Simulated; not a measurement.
A set of 12 reactions (ligand exchange), with CCSD(T)/CBS values in kJ/mol:

| reaction | ΔE |
| --- | --- |
| `CO[SiH](F)[O][GeH3]` + `O[SiH](F)F` → `F[SiH](F)[O][GeH3]` + `CO[SiH](O)F` | -0.1 |
| `BS[SiH2]BC` + CH₃OH → `CBOC` + `BS[SiH3]` | -168.0 |
| `[NH2][GaH][SiH2]O` + `O[SiH2]S` → `O[SiH2]O[SiH2]S` + `[NH2][GaH2]` | -123.8 |
| `F[Si@H]1S[C@@H]1[GeH3]` + `[CH3][AlH][SH]` → `[CH3][AlH][S][GeH3]` + `F[SiH]1CS1` | -51.0 |
| `[BH2][AlH][SiH3]` + `[OH][Ga]([Cl])[Cl]` → `[SiH3][O][Ga]([Cl])[Cl]` + `[BH2][AlH2]` | -87.4 |
| `C#C[SiH2][AlH][SiH3]` + `CCBS` → `CCBS[SiH3]` + `C#C[SiH2][AlH2]` | -26.6 |
| `O[SiH2]/C=C\[SiH](O)F` + `CN[SiH2]Cl` → `CN([SiH2]Cl)[SiH](O)F` + `C=C[SiH2]O` | -59.5 |
| `C=C([SiH3])SC` + `[OH][Al]([F])[SH]` → `[F][Al]([SH])[O][SiH3]` + `C=CSC` | -107.1 |
| `CBNC[SiH3]` + CH₃NH₂ → `CBNC` + `NC[SiH3]` | -1.2 |
| `[NH2][GeH2][F]` + `[OH][GeH3]` → `[F][GeH2][O][GeH3]` + NH₃ | -34.2 |
| `OBS` + `O[SiH3]` → `[SiH3]OBS` + H₂O | -2.3 |
| `C[C]1([AlH2])C=C1` + `CCO` → `CC[O][AlH2]` + `CC1C=C1` | -155.4 |

Computed with an electronic-structure code on PBE0-D4/def2-TZVP structures; ΔE is electronic, products minus reactants. CCSD(T)/CBS is the MP2 limit (def2-TZVPP, def2-QZVPP) plus CCSD(T) − MP2 in def2-TZVPP, frozen cores. This one scheme is used for every species. Functionals use def2-TZVPP. B3LYP here is the variant with VWN-RPA as its local correlation; programs differ in this. For Ga, Ge outer-core shells are correlated without core-valence functions, which leaves a few kJ/mol of doubt a bond. Scalar relativity is left out up to krypton. Each species was taken in one conformer, which may not be the lowest.

(1) Give the mean, mean absolute and largest difference (level minus CCSD(T)/CBS, kJ/mol) for: PBE0-D4, B3LYP-D4, B2PLYP, PBE, PBE0, B3LYP, MP2/def2-TZVPP, SCS-MP2/def2-TZVPP, CCSD/def2-TZVPP, HF/def2-QZVPP, MP2/def2-QZVPP, SCS-MP2/def2-QZVPP, HF/CBS(def2), CCSD/CBS(def2). (Estimate.)

The largest T1 diagnostic in the set is 0.015, for `C#C[SiH2][AlH][SiH3]` (customary mark 0.02).

CCSD(T)/CBS is a level of theory with its own doubt, and the functionals carry their triple-zeta basis error, so these figures describe this set and don't rank the functionals.

Answers

(1) The program gave:
| level | mean | mean absolute | largest |
| --- | --- | --- | --- |
| PBE0-D4 | 6.9 | 8.0 | 21.4 |
| B3LYP-D4 | -0.8 | 2.3 | 6.8 |
| B2PLYP | -2.6 | 4.3 | -9.7 |
| PBE | 11.2 | 12.2 | 33.2 |
| PBE0 | 6.7 | 8.2 | 21.7 |
| B3LYP | -1.1 | 6.0 | -12.6 |
| MP2/def2-TZVPP | -2.3 | 3.1 | -9.1 |
| SCS-MP2/def2-TZVPP | -4.9 | 5.6 | -14.0 |
| CCSD/def2-TZVPP | -2.4 | 3.1 | -7.4 |
| HF/def2-QZVPP | -16.8 | 17.6 | -46.8 |
| MP2/def2-QZVPP | -2.6 | 2.9 | -10.0 |
| SCS-MP2/def2-QZVPP | -5.2 | 5.6 | -15.8 |
| HF/CBS(def2) | -17.0 | 17.7 | -46.9 |
| CCSD/CBS(def2) | -2.3 | 2.4 | -8.8 |

Wall times of runs on species here (3 to 15 atoms): PBE0-D4/def2-TZVPP single point (48 runs), 0.2 to 6.5 s each on 2 to 4 threads, plus one NVIDIA H100 GPU for 3 of the runs; MP2/def2-QZVPP single point (39 runs), 4.2 to 50 s each on 2 to 4 threads, plus one NVIDIA H100 GPU for 3 of the runs; PBE0-D4/def2-TZVP relaxation (48 runs), 0.8 s to 3.1 min each on 2 to 4 threads, plus one NVIDIA H100 GPU for 3 of the runs; PBE0-D4/def2-TZVP vibrational analysis (39 runs), 0.8 s to 5.7 min each on 2 to 4 threads, plus one NVIDIA H100 GPU for one of the runs. They ran on various AMD EPYC, Arm Neoverse and Intel Xeon processors (where recorded). Some hosts and some GPUs were shared, so the times are rough. The program was a development build.
